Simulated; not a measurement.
Reaction (redistribution): `[CH3][Al]([CH3])[CH2]F` + `[F][In]([Br])[Br]` → `[CH3][Al]([F])[CH2]F` + `[CH3][In]([Br])[Br]`

Computed with an electronic-structure code on PBE0-D4/def2-TZVP structures; ΔE is electronic, products minus reactants. CBS: MP2 limit from def2 TZ/QZ plus the TZ coupled-cluster correction, frozen cores. Elements past krypton have def2 core potentials. For Br, In outer-core shells are correlated without core-valence functions, which leaves a few kJ/mol of doubt a bond. Scalar relativity is left out up to krypton. One conformer a species, not always the lowest.

| species | CCSD(T)/CBS(def2) energy (Eh) |
| --- | --- |
| `[CH3][Al]([CH3])[CH2]F` | -460.78038 |
| `[F][In]([Br])[Br]` | -5436.38187 |
| `[CH3][Al]([F])[CH2]F` | -520.79004 |
| `[CH3][In]([Br])[Br]` | -5376.42892 |

Task: Work out ΔE.

Result: ΔE = (-520.79004) + (-5376.42892) − (-460.78038) − (-5436.38187) = -0.05671 Eh = -1.54 eV.

Largest T1 diagnostic among the species: 0.012.

From PBE to PBE0 (25 % exact exchange), in def2-TZVPP and without D4, ΔE moves by −0.05 eV. In def2-TZVPP, CCSD(T) changes the Hartree–Fock value by −0.06 eV (the triples alone add +0.01 eV) and MP2 changes it by −0.14 eV.

Wall times of runs on species here (4 to 13 atoms): PBE0-D4/def2-TZVPP single point (4 runs), 1.5 to 2.8 s each; CCSD(T)/def2-TZVPP single point (4 runs), 34 s to 3 min each. They ran on 4 threads of various AMD EPYC and Arm Neoverse processors. The hosts were shared with other jobs. The program was a development build.
